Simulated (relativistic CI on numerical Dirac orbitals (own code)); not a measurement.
Calculated at this level of theory: Dirac-Coulomb-Breit CI, orbitals from a KLI potential per configuration, model QED, unscaled Slater integrals (own radial code, finite nucleus).

The strongest absorption lines from the ground level of an ion, among the configurations computed and to levels below about 409 eV (vacuum wavelength in Å, gf): 32.262 (0.0001), 46.382 (0.00017), 49.396 (0.0016), 62.160 (0.0037), 62.971 (0.023), 71.686 (3.1), 92.746 (0.99).

(1) Which ion is it?
A. Pa XXVIII
B. Fr XXIV
C. Pa XXX
D. Ac XXVI

Answers

(1) A. Pa XXVIII has 64 electrons and the ground level 4f14 5s2 5p2 3P_0; the strongest line goes to 4f14 5s2 5p 5d 3D°_1. The pattern of lines fixes the number of electrons, and along that sequence the line energies rise steadily with the charge (about as its square where n changes within one kind of shell, about linearly where n is kept but much faster in heavy ions where fine structure, which grows about as Z⁴, sets the gap, and irregularly where shells cross), which fixes Z. Configurations outside the model, such as inner-shell arrays, can give stronger lines. At this charge energies of transitions that change n are usually good to better than 1 %, and those within a shell (Δn = 0) to a few per cent.

LS names give the leading component of a level, which can be under half, so a name can repeat, a term be missing and a line seem to break the LS rules.

The run behind this needed 1.6 s of wall time on one thread (processor not recorded).
